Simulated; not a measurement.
Species: CH3Cl2Si (charge -1, singlet). It need not be the lowest isomer of its formula. Whether it binds its extra electron was not tested at this geometry. 
Coordinates optimised at B3LYP-D3(BJ)/def2-TZVP:
```xyz
7

Si    -0.4207    -0.0590     0.5334
C     -2.1339    -0.2231     0.3694
Cl     0.6688    -1.5568    -0.5312
Cl     0.7397     1.6939    -0.1810
H      0.1077    -0.0868     1.9189
H     -2.7542     0.2904     1.1015
H     -2.6050    -0.3704    -0.5973
```
Charge -1, spin multiplicity 1.

Basis-set convergence of Hartree-Fock and CCSD(T) correlation energies (hartree) with the program. Valence correlation only, unless marked. No spin-orbit coupling. Non-relativistic.

```json
[
 {"basis": "aug-cc-pV(D+d)Z", "functions": "146", "E(HF)": "-1247.66671", "E(corr, CCSD(T))": "-0.63565", "rough core time": "40 s"},
 {"basis": "aug-cc-pV(T+d)Z", "functions": "280", "E(HF)": "[?]", "E(corr, CCSD(T))": "[?]", "rough core time": "10 min"}
]
```

Q: Some entries are withheld; supply them.

A: 
- aug-cc-pV(T+d)Z, E(HF): -1247.71575
- aug-cc-pV(T+d)Z, E(corr, CCSD(T)): -0.78771
